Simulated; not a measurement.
Program: an electronic-structure code. Geometries: PBE0-D4/def2-TZVP. ΔE: electronic, gas phase. CCSD(T)/CBS is the MP2 limit (def2-TZVPP, def2-QZVPP) plus CCSD(T) − MP2 in def2-TZVPP, frozen cores. This one scheme is used for every species. Functionals use def2-TZVPP. B3LYP here is the variant with VWN-RPA as its local correlation; programs differ in this. For Ge outer-core shells are correlated without core-valence functions, which leaves a few kJ/mol of doubt a bond. Scalar relativity is left out up to krypton. One conformer a species, not always the lowest.

Reaction (cleavage of the Si–Ge bond): `N[SiH2][GeH2][Cl]` + `O=CO` → `N[SiH2]OC=O` + `[Cl][GeH3]`

Task: Is it downhill or uphill in electronic energy at CCSD(T)/CBS, and by how much? (An estimate is asked.)

Result: Computed: Downhill: ΔE = -84.1 kJ/mol.

Task: What do these levels give: B3LYP-D4, PBE, r2SCAN, PBE0, MP2/def2-TZVPP, CCSD/def2-TZVPP? (Estimate.)

Result: the program gave: B3LYP-D4 -79.0, PBE -61.8, r2SCAN -78.4, PBE0 -70.1, MP2/def2-TZVPP -89.9, CCSD/def2-TZVPP -88.9 kJ/mol.

Largest T1 diagnostic among the species: 0.016.

In def2-TZVPP, CCSD(T) changes the Hartree–Fock value by +20.0 kJ/mol (the triples alone add +2.4 kJ/mol) and MP2 changes it by +16.5 kJ/mol. From PBE to PBE0 (25 % exact exchange), in def2-TZVPP and without D4, ΔE moves by −8.3 kJ/mol. The D4 term adds +3.5 kJ/mol with B3LYP and +2.2 kJ/mol with PBE0; it sums over pairs of atoms, weighted by their polarisabilities, and B3LYP, whose exchange is more repulsive, gets the larger term.

Wall-clock times of runs on species here (5 to 10 atoms): PBE0-D4/def2-TZVPP single point (4 runs), 1.1 to 3 s each on 2 to 4 threads; MP2/def2-QZVPP single point (3 runs), 6 to 20 s each on 2 to 4 threads; CCSD(T)/def2-TZVPP single point (4 runs), 4.3 s to 2.3 min each on 2 to 4 threads; CCSD(T)/def2-QZVPP single point, 8 min on 2 threads. They ran on various AMD EPYC, Arm Neoverse and Intel Xeon processors (where recorded). Some hosts were shared with other jobs. The program was a development build.
